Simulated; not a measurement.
`COBS` + `C/C(Cl)=C/F` → `F/C=C(\Cl)BS` + dimethyl ether  (formal exchange of groups at a B–O bond)

Computed with an electronic-structure code on PBE0-D4/def2-TZVP structures; ΔE is electronic, products minus reactants. CCSD(T)/CBS is the MP2 limit (def2-TZVPP, def2-QZVPP) plus CCSD(T) − MP2 in def2-TZVPP, frozen cores. This one scheme is used for every species. Double bonds are as drawn, so ΔE can hold a change between cis and trans. Functionals use def2-TZVPP. B3LYP here is the variant with VWN-RPA as its local correlation; programs differ in this. Each species was taken in one conformer, which may not be the lowest.

`COBS`:

Cartesian coordinates in Å:
```
C 1.406 -0.263 -0.549
O 0.222 0.503 -0.494
B -0.806 0.166 0.304
S -2.261 1.237 0.274
H 1.357 -1.123 0.125
H 1.554 -0.613 -1.573
H 2.251 0.370 -0.269
H -0.768 -0.803 1.008
H -2.955 0.526 1.174
```

`C/C(Cl)=C/F`:

Cartesian coordinates in Å:
```
C -0.473 0.981 0.417
C -0.219 -0.418 -0.012
Cl -1.505 -1.538 0.231
C 0.920 -0.821 -0.555
F 1.143 -2.074 -0.937
H 0.401 1.605 0.220
H -0.698 1.023 1.485
H -1.328 1.400 -0.119
H 1.759 -0.158 -0.729
```

`F/C=C(\Cl)BS`:

Cartesian coordinates in Å:
```
F -1.446 -0.941 -2.276
C -0.890 -0.150 -1.380
C -0.194 -0.588 -0.328
Cl 0.015 -2.285 -0.091
B 0.399 0.441 0.638
S 1.332 -0.101 2.049
H -1.051 0.904 -1.575
H 0.225 1.602 0.428
H 1.609 1.119 2.536
```

`COC`:

Z-matrix (Å, degrees):
```
C
O 1 1.399
H 1 1.090 2 107.7
H 1 1.100 2 111.6 3 119.4
H 1 1.100 2 111.6 3 -119.4
C 2 1.399 1 112.1 3 -180.0
H 6 1.100 2 111.6 1 60.6
H 6 1.090 2 107.7 1 -179.9
H 6 1.100 2 111.6 1 -60.5
```

Q: Is it downhill or uphill in electronic energy at CCSD(T)/CBS, and by how much? (Best estimate.)

A: Computed: Uphill: ΔE = +142.6 kJ/mol.

Q: What do these levels give: PBE-D4, PBE0-D4, B3LYP-D4, ωB97X-V, B2PLYP, PBE0, CCSD/def2-TZVPP, HF/def2-QZVPP, SCS-MP2/def2-QZVPP, HF/CBS(def2), MP2/CBS(def2), CCSD/CBS(def2)? (Best estimate.)

A: the program gave: PBE-D4 131.3, PBE0-D4 136.5, B3LYP-D4 137.1, ωB97X-V 140.2, B2PLYP 141.6, PBE0 138.4, CCSD/def2-TZVPP 143.7, HF/def2-QZVPP 148.2, SCS-MP2/def2-QZVPP 143.9, HF/CBS(def2) 148.3, MP2/CBS(def2) 144.4, CCSD/CBS(def2) 145.1 kJ/mol.

Largest T1 diagnostic among the species: 0.014.

In def2-TZVPP, CCSD(T) changes the Hartree–Fock value by −6.2 kJ/mol (the triples alone add −2.6 kJ/mol) and MP2 changes it by −4.5 kJ/mol. From PBE to PBE0 (25 % exact exchange), in def2-TZVPP and without D4, ΔE moves by +4.9 kJ/mol. The D4 term adds −3.6 kJ/mol with B3LYP and −1.9 kJ/mol with PBE0; it sums over pairs of atoms, weighted by their polarisabilities, and B3LYP, whose exchange is more repulsive, gets the larger term.

Wall times of runs on species here (9 atoms): PBE-D4/def2-TZVPP single point (4 runs), 1.1 to 3 s each on 2 to 4 threads; B3LYP-D4/def2-TZVPP single point (4 runs), 1.3 to 5.5 s each on 2 to 4 threads; wB97X-V/def2-TZVPP single point (4 runs), 3 to 9 s each on 2 to 4 threads; CCSD(T)/def2-QZVPP single point, 19 s on one NVIDIA H100 GPU, with 2 threads; MP2/def2-QZVPP single point (3 runs), 7 to 24 s each on 2 to 4 threads; PBE0-D4/def2-TZVP vibrational analysis (2 runs), 36 s to 2 min each on 2 to 4 threads. They ran on AMD EPYC 7R13 or Arm Neoverse V1 (where recorded). Some hosts and some GPUs were shared, and the program was a development build.
